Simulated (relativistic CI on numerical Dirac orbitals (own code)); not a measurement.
# Level scheme of Mt I

These numbers are calculated, not measured: Dirac-Coulomb-Breit CI, separate exchange-only KLI orbitals for each configuration, model QED, valence Slater integrals scaled by 0.85, P86 correlation energy added to each configuration (own radial code, finite nucleus).

Configurations in the expansion (outside the closed core [Rn] 5f14): 6d7 7s2, 6d8 7s, 6d9, 6d7 7s 7p, 6d6 7s2 7p, 6d7 7s 7d, 6d8 7p, 6d6 7s2 8s, 6d7 7s 8s, 6d6 7s2 8p, 6d8 7d, 6d6 7s2 7d, 6d6 7s2 9s, 6d6 7s2 6f, 6d6 7s2 9p, 6d6 7s2 8d, 6d7 7s 8p, 6d6 7s2 10s, 6d6 7s2 7f, 6d6 7s2 5g, 6d6 7s2 10p, 6d6 7s2 9d, 6d6 7s2 10d, 6d8 8s, 6d7 7s 9s, 6d7 7s 6f, 6d7 7s 9p, 6d7 7s 8d, 6d8 8p, 6d7 7s 10s, 6d7 7s 7f, 6d7 7s 10p, 6d7 7p2, 6d6 7p3, 6d6 7p2 8s. Double excitations out of closed p, d and f shells are left out; levels of such configurations are missing from the list, as are those of other unlisted configurations, and high levels can miss mixing partners. These lack a partner that the ground configuration has and come out too high: 6d6 7s2 8p, 6d6 7s2 7d, 6d6 7s2 9s, 6d6 7s2 6f, 6d6 7s2 9p.

The lowest level is 6d7 7s2 4F_9/2, with 72 % of that term; Hund's rules for 6d7 7s2 give 4F with J = 9/2, in agreement.

| No. | Configuration | Term | J | E (cm⁻¹) | % | Landé g |
| --- | --- | --- | --- | --- | --- | --- |
| 1 | 6d7 7s2 | 4F | 9/2 | 0.0 | 72 | 1.272 |
| 2 | 6d7 7s2 | 2P | 3/2 | 4583.9 | 47 | 1.206 |
| 3 | 6d7 7s2 | 2D | 5/2 | 8117.7 | 42 | 1.203 |
| 4 | 6d7 7s2 | 4F | 7/2 | 11326.3 | 89 | 1.211 |
| 5 | 6d6(3F) 7p | 4D° | 7/2 | 14745.9 | 25 | 1.436 |
| 6 | 6d7 7s2 | 4F | 3/2 | 15943.6 | 44 | 0.902 |
| 7 | 6d6(3P) 7p | 4P° | 3/2 | 16960.7 | 24 | 1.490 |
| 8 | 6d7 7s2 | 2G | 9/2 | 16981.6 | 44 | 1.108 |
| 9 | 6d7 7s2 | 2P | 1/2 | 17267.2 | 52 | 1.439 |
| 10 | 6d6(5D) 7p | 4F° | 9/2 | 17519.4 | 29 | 1.333 |
| 11 | 6d7 7s2 | 4P | 5/2 | 17730.9 | 64 | 1.416 |
| 12 | 6d6(3P) 7p | 4D° | 5/2 | 18412.9 | 24 | 1.260 |
| 13 | 6d7 7s2 | 2H | 11/2 | 22546.0 | 98 | 1.091 |
| 14 | 6d7 7s2 | 2G | 7/2 | 22641.6 | 60 | 0.983 |
| 15 | 6d8(3F) 7s | 4F | 9/2 | 23265.4 | 93 | 1.317 |
| 16 | 6d6(5D) 7p | 6D° | 5/2 | 23948.7 | 42 | 1.531 |
| 17 | 6d7(4F) 7s<5F> 7p | 6D° | 9/2 | 24757.2 | 34 | 1.400 |
| 18 | 6d6(1S) 7p | 2P° | 1/2 | 25752.4 | 24 | 1.678 |
| 19 | 6d7 7s2 | 4F | 5/2 | 25930.3 | 31 | 1.203 |
| 20 | 6d6(5D) 7p | 6F° | 1/2 | 26194.7 | 33 | 0.554 |
| 21 | 6d6(5D) 7p | 6F° | 7/2 | 27017.7 | 28 | 1.270 |
| 22 | 6d7 7s2 | 2F | 5/2 | 27458.9 | 71 | 0.924 |
| 23 | 6d7 7s2 | 4P | 3/2 | 27576.8 | 39 | 1.125 |
| 24 | 6d8(3F) 7s | 4F | 7/2 | 28067.6 | 49 | 1.153 |
| 25 | 6d6(3P) 7p | 4D° | 3/2 | 28074.3 | 32 | 1.127 |
| 26 | 6d7(4F) 7s<5F> 7p | 6F° | 11/2 | 29741.2 | 27 | 1.312 |
| 27 | 6d6(1G) 7p | 2G° | 7/2 | 29914.2 | 17 | 1.201 |
| 28 | 6d7 7s2 | 4P | 1/2 | 30555.4 | 59 | 1.895 |
| 29 | 6d6(5D) 7p | 6D° | 9/2 | 30766.1 | 18 | 1.130 |
| 30 | 6d6(3P) 7p | 4P° | 5/2 | 31998.2 | 31 | 1.304 |
| 31 | 6d6(5D) 7p | 6D° | 3/2 | 32803.3 | 30 | 1.565 |
| 32 | 6d6(5D) 7p | 6F° | 11/2 | 33075.2 | 41 | 1.309 |
| 33 | 6d6(5D) 7p | 4F° | 9/2 | 33408.3 | 31 | 1.249 |
| 34 | 6d8(3P) 7s | 4P | 5/2 | 33432.8 | 43 | 1.353 |
| 35 | 6d6(1D) 7p | 2F° | 5/2 | 33609.4 | 19 | 1.017 |
| 36 | 6d6(3P) 7p | 4D° | 7/2 | 33681.9 | 23 | 1.338 |
| 37 | 6d8(1D) 7s | 2D | 3/2 | 34038.7 | 31 | 0.933 |
| 38 | 6d7 7s2 | 2H | 9/2 | 34188.9 | 65 | 0.983 |
| 39 | 6d8(3F) 7s | 4F | 7/2 | 34670.0 | 43 | 1.150 |
| 40 | 6d6(1D) 7p | 2P° | 1/2 | 34899.5 | 20 | 1.181 |
| 41 | 6d6(3P) 7p | 4D° | 7/2 | 35485.6 | 19 | 1.275 |
| 42 | 6d6(3P) 7p | 2D° | 5/2 | 35514.0 | 20 | 1.213 |
| 43 | 6d6(3P) 7p | 4P° | 3/2 | 35587.6 | 14 | 1.299 |
| 44 | 6d6(3H) 7p | 4H° | 11/2 | 35681.4 | 24 | 1.149 |
| 45 | 6d6(5D) 7p | 4F° | 9/2 | 35818.5 | 32 | 1.261 |
| 46 | 6d7 7s2 | 2D | 3/2 | 36170.2 | 69 | 0.832 |
| 47 | 6d7(4F) 7s<5F> 7p | 6F° | 5/2 | 36510.2 | 19 | 1.342 |
| 48 | 6d6(3H) 7p | 2I° | 13/2 | 36601.6 | 33 | 1.107 |
| 49 | 6d6 7s2 7p | 2G° | 7/2 | 37159.6 | 15 | 1.170 |
| 50 | 6d6(5D) 7p | 4D° | 7/2 | 37512.3 | 30 | 1.288 |
| 51 | 6d8(3F) 7s | 4F | 5/2 | 37534.5 | 74 | 1.142 |
| 52 | 6d6(5D) 7p | 6D° | 3/2 | 37954.2 | 13 | 1.507 |
| 53 | 6d6(5D) 7p | 6F° | 5/2 | 38286.4 | 20 | 1.326 |
| 54 | 6d7(2D) 7s<3D> 7p | 4D° | 1/2 | 38927.0 | 18 | 0.940 |
| 55 | 6d7(2D) 7s<3D> 7p | 4D° | 3/2 | 39091.6 | 20 | 1.114 |
| 56 | 6d6(3F) 7p | 2D° | 5/2 | 39224.5 | 19 | 1.294 |
| 57 | 6d7 7s 7p | 4F° | 7/2 | 39360.1 | 16 | 1.214 |
| 58 | 6d8(3P) 7s | 4P | 1/2 | 39767.1 | 79 | 2.527 |
| 59 | 6d6(3H) 7p | 4G° | 11/2 | 40090.6 | 30 | 1.244 |
| 60 | 6d7(4F) 7s<5F> 7p | 6G° | 9/2 | 40141.8 | 18 | 1.214 |
| 61 | 6d6(3D) 7p | 4F° | 3/2 | 40329.9 | 26 | 0.990 |
| 62 | 6d6(3P) 7p | 4D° | 1/2 | 40459.0 | 48 | 0.436 |
| 63 | 6d7(2P) 7s<3P> 7p | 4D° | 3/2 | 40857.4 | 17 | 1.257 |
| 64 | 6d7(4P) 7s<5P> 7p | 6D° | 5/2 | 41104.0 | 17 | 1.455 |
| 65 | 6d6(5D) 7p | 4D° | 7/2 | 41120.3 | 15 | 1.281 |
| 66 | 6d6(3G) 7p | 4F° | 9/2 | 41525.5 | 14 | 1.151 |
| 67 | 6d8(3P) 7s | 4P | 3/2 | 41899.8 | 80 | 1.517 |
| 68 | 6d7(4P) 7s<5P> 7p | 6S° | 5/2 | 42042.6 | 17 | 1.457 |
| 69 | 6d7(4F) 7s<5F> 7p | 6G° | 13/2 | 42762.1 | 75 | 1.345 |
| 70 | 6d7(4F) 7s<5F> 7p | 6G° | 5/2 | 43235.2 | 20 | 0.992 |

Energies count from the lowest computed level; ° marks odd parity. Percentages are summed over parent terms; the parents shown are those of the largest component, closed shells are left out there, and <> holds an intermediate term.

The mean weight of the leading LS term, summed over parents, in these 70 levels is 37 %, and that of the leading jj configuration (from the same eigenvectors) 57 %, so jj coupling describes them better and the LS labels are nominal.

Correlation outside the listed configurations is missing or only estimated: errors of thousands of cm⁻¹ between configurations and terms are usual at this charge. Rates and lifetimes follow the computed energies and can be off by large factors. The fine structure of a lone outer electron comes out too small, for d and f at times inverted, and misplaced configurations move strength between like terms.

LS names give the leading component of a level, which can be under half, so a name can repeat, a term be missing and a line seem to break the LS rules.

Run time: the run behind this took 9.1 s on one thread of Intel Xeon 6975P-C (Granite Rapids). The host was shared with other jobs, which can slow a run.
